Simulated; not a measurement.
The gradient vanishes at this geometry of B2H2 (point group D∞h).

```xyz
4

B     -0.7066    -0.0021    -0.2655
B      0.7066     0.0020     0.2655
H     -1.8088    -0.0054    -0.6797
H      1.8088     0.0053     0.6797
```
Charge 0, spin multiplicity 3.

**Question.** Is this stationary point a minimum or a saddle point for PBE0/def2-TZVP, unrestricted? Give the evidence from the Hessian.

**Answer.** Minimum. Harmonic wavenumbers (cm⁻¹): 572, 572, 609, 609, 1275, 2785 (the lowest ones). No other multiplicity that converged ends lower. At this point <S²> = 2.01.
